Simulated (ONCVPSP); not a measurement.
# Before and after: ONCV potential for Cm (Z = 96)

| Quantity | Value |
| --- | --- |
| Element | curium |
| Generator | ONCVPSP 4.0.1 |
| Type | optimised norm-conserving Vanderbilt (ONCV) |
| Functional | PBE |
| Relativity | scalar-relativistic |
| Frozen core | [Xe] 4f14 5d10 |
| Valence charge | 18 |
| Reference configuration | 5f7 6s2 6p6 6d1 7s2 |
| Partial waves | 6s+7s: rc 2.30 bohr, ncon 4, nbas 7, qcut 6.2 1/bohr, 2 projectors; 6p: rc 2.55 bohr, ncon 4, nbas 7, qcut 6.7 1/bohr, 1 projector; 6d: rc 2.65 bohr, ncon 5, nbas 8, qcut 4.2 1/bohr, 1 projector; 5f: rc 1.50 bohr, ncon 4, nbas 8, qcut 12.7 1/bohr, 3 projectors, debl 0.7 Ha |
| Local potential | polynomial inside 1.35 bohr (lpopt 4, dvloc0 -1 Ha) |
| Core correction | Teter function, fcfact 2.25, rcfact 1.35 |

Change: local potential polynomial inside 1.15 bohr (lpopt 5, dvloc0 0 Ha).

Cutoffs: the cutoffs (Ha) at which the residual kinetic energy of the hardest occupied pseudo-wave falls to 1 and 0.1 mHa per electron; they do not see the model core or the augmentation charge, which bear on the density cutoff. Errors are all-electron minus pseudo energies relative to the spin-unpolarised reference configuration.

Predict the effect on cutoff, ghosts and configuration errors.

The potential gets neither clearly harder nor softer (57 Ha and 64 Ha → 57 Ha and 64 Ha); a bound ghost appears in f, p, s, which as a rule spoils a file; the lowest positive-energy flag moves from s at 42.6 eV to d at 4.9 eV; of the 3 tests that both files solve, the error grows in 1 and shrinks in 2 by more than 15 % and 0.3 meV (median size 11.5 → 6.1 meV); the range in which the s phases agree widens (upper end 1.5 → 4.7). In the separable form a ghost depends on how the local part lies against the semilocal potential of the channel, so the choice of the local part can create or remove one.

| quantity | base | changed |
| --- | --- | --- |
| cutoff, loose | 57 Ha | 57 Ha |
| cutoff, tight | 64 Ha | 64 Ha |
| bound ghosts | none | s, p, f |
| GHOST(+) flags under 300 eV | s at 42.6 eV | d at 4.9 eV |
| largest miss of a reference level, eV | 0.00 | 0.07 |
| tests with a reliable result | 3 of 4 | 3 of 4 |
| error for 5f7 6s2 6p6 6d1 7s1, meV [ΔE 7.14 eV] | -4.4 | -3.6 |
| error for 5f7 6s2 6p6 6d1 7s0, meV [ΔE 19.97 eV] | -11 | -6.1 |
| error for 5f6 6s2 6p6 6d2 7s1, meV [ΔE 13.97 eV] | +90 | +254 |
| s: phases at 2.33 bohr within 0.05 rad from the reference energy up to (Ha; the scan ends near 5) | 1.5 | 4.7 |
| p: phases at 2.59 bohr within 0.05 rad from the reference energy up to (Ha; the scan ends near 5) | -0.1 | 0.5 |
| d: phases at 2.69 bohr within 0.05 rad from the reference energy up to (Ha; the scan ends near 5) | 1.1 | 0.1 |
| f: phases at 1.52 bohr within 0.05 rad from the reference energy up to (Ha; the scan ends near 5) | to the end of the scan | to the end of the scan |
| rms error of d²Exc/dni dnj with the model core, mHa | 2.13 | 2.10 |

 A true bound ghost makes a file unfit for plane-wave use even where its test errors are small: the radial tests pick states by their node count and pass the ghost by.

Of two timed runs behind this, the shorter took 5.8 s of wall time and the longer 6 s, on one thread (processor not recorded).
